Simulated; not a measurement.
Isoelectronic series with 4 electrons, each ion in its NIST ground configuration. All-electron calculation, Dirac Kohn-Sham, PBE, spin-unpolarised, spherical densities, finite nucleus; Fermi nuclear charge, rms radius of each element as measured or else 0.836 A^(1/3) + 0.57 fm. Program: a radial shooting solver on a logarithmic mesh with Libxc functionals. Total energies (hartree) and orbital eigenvalues (eV) (* marks an orbital that is empty in some or all of the ions):

ion    configuration  E (hartree)     3s1/2*     2p3/2*     2p1/2*      2s1/2      1s1/2
Sb47+       [He] 2s2  -3294.19551  -3612.393  -7965.431  -8261.813  -8388.241  -34868.39
I49+        [He] 2s2  -3572.49501  -3931.377  -8645.272  -8995.189  -9128.040  -37844.36
Cs51+       [He] 2s2   -3863.6248  -4265.475  -9353.636  -9764.418  -9903.861  -40957.78
La53+       [He] 2s2   -4167.8553  -4614.979  -10090.64  -10570.36  -10716.57  -44211.37
Pr55+       [He] 2s2   -4485.4797  -4980.206  -10856.40  -11413.93  -11567.11  -47608.13
Pm57+       [He] 2s2   -4816.8019  -5361.489  -11651.04  -12296.12  -12456.45  -51151.10
Eu59+       [He] 2s2   -5162.1407  -5759.180  -12474.69  -13218.01  -13385.66  -54843.50
Tb61+       [He] 2s2   -5521.9308  -6173.703  -13327.49  -14180.75  -14356.01  -58689.83
Ho63+       [He] 2s2   -5896.4449  -6605.420  -14209.58  -15185.57  -15368.57  -62692.69
Tm65+       [He] 2s2   -6286.2019  -7054.827  -15121.11  -16233.82  -16424.85  -66857.46
Lu67+       [He] 2s2   -6691.5432  -7522.352  -16062.22  -17326.95  -17526.12  -71187.44
Ta69+       [He] 2s2   -7113.1084  -8008.592  -17033.07  -18466.53  -18674.23  -75689.30
Re71+       [He] 2s2   -7551.3116  -8514.050  -18033.84  -19654.26  -19870.69  -80367.06
Ir73+       [He] 2s2   -8006.7254  -9039.331  -19064.69  -20891.99  -21117.35  -85226.50
Au75+       [He] 2s2   -8479.9688  -9585.091  -20125.79  -22181.74  -22416.22  -90273.85
Tl77+       [He] 2s2   -8971.6952  -10152.03  -21217.34  -23525.69  -23769.47  -95515.68
Bi79+       [He] 2s2   -9482.6137  -10740.90  -22339.51  -24926.25  -25179.44  -100959.1
At81+       [He] 2s2  -10013.5677  -11352.56  -23492.50  -26386.04  -26648.82  -106612.6
Fr83+       [He] 2s2  -10565.0014  -11987.69  -24676.54  -27907.91  -28179.64  -112480.1
Ac85+       [He] 2s2  -11138.6362  -12647.71  -25891.79  -29495.11  -29776.52  -118579.9
Pa87+       [He] 2s2  -11734.8849  -13333.35  -27138.49  -31151.10  -31441.67  -124915.3
Np89+       [He] 2s2  -12354.9305  -14045.82  -28416.88  -32879.75  -33178.92  -131498.3
Am91+       [He] 2s2  -12999.3610  -14785.99  -29727.19  -34685.26  -34991.05  -138333.8

Time and hardware: 23 timed runs behind this took 0.03 to 2.9 s of wall time each (median 0.03 s), on one thread of Arm Neoverse V2. The hosts were shared with other jobs, which can slow a run.
